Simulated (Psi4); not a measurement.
CH5Si, doublet, geometry from GFN2-xTB.

Input for Psi4:
```
memory 2 GB

molecule {
0 2
C    -1.19243168   -0.16784419    0.12828578
Si    0.66435470    0.08504505   -0.14296576
H    -1.77784666    0.57243506   -0.41016203
H    -1.51335466   -1.15062903   -0.20606812
H    -1.44525161   -0.08155527    1.18441817
H     1.11180308    1.43180120    0.19041623
H     1.47827415   -0.95561745    0.47320178
}

set {
  basis pcseg-1
  reference uks
}

energy('r2scan')
print_variables()
```

Question: What does this run give for the number of basis functions, total energy, nuclear repulsion energy?

Answer: 
The number of basis functions is 57 and the total energy is -330.4746 Eh. The nuclear repulsion energy is 55.6335 Eh.

These values belong to the state on which the SCF converged, which isn't shown to be the lowest.
